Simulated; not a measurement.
Reactions of C₂H₂F₂Ge, SMILES `F[C]1=[CH][GeH]1[F]`.

Isolated molecules relaxed with PBE0-D4/def2-TZVP; ΔE leaves out vibrations. CBS: MP2 limit from def2 TZ/QZ plus the TZ coupled-cluster correction, frozen cores. This one scheme is used for every species, atoms too. Functionals use def2-TZVPP. B3LYP here is the variant with VWN-RPA as its local correlation; programs differ in this. Open shells (•) are unrestricted, without spin–orbit coupling. Spin–orbit coupling would lower the free atoms: a little for C, F; clearly for Ge. Bonds to Ge, Se are less sure, by a few kJ/mol each and by 10 to 20 or more in all where they break to atoms, as the def2 sets lack core-valence functions. Scalar relativity is left out up to krypton.

```tsv
reaction	CCSD(T)/CBS(def2) (kJ/mol)
`F[C]1=[CH][GeH]1[F]` → `F[C]1=[C](F)[GeH2]1`	161
`F[C]1=[CH][GeH]1[F]` + H₂ → `F[C]1=[CH][GeH2]1` + H–F	34
`F[C]1=[CH][GeH]1[F]` + SiH₄ → `F[C]1=[CH][GeH]1[SiH3]` + H–F	?
`F[C]1=[CH][GeH]1[F]` → 2 C• + 2 F• + Ge• + 2 H•	2621
`F[C]1=[CH][GeH]1[F]` + `ClC=[Se]` → `F[C]1=[CH][GeH2]1` + `FC(Cl)=[Se]`	127
```

(1) Fill in the missing values. (Estimate.)

Largest T1 diagnostic: 0.015, for `FC(Cl)=[Se]`.

Answers

(1) The program gave: `F[C]1=[CH][GeH]1[F]` + SiH₄ → `F[C]1=[CH][GeH]1[SiH3]` + H–F: +29.7 kJ/mol.

Wall times of runs on species here (2 to 10 atoms): PBE0-D4/def2-TZVPP single point (9 runs), 0.05 to 3.9 s each on 2 to 4 threads; PBE0-D4/def2-TZVP vibrational analysis (6 runs), 0.15 to 48 s each on 2 threads. They ran on various Arm Neoverse and Intel Xeon processors (where recorded). Some hosts were shared, so the times are rough. The program was a development build.
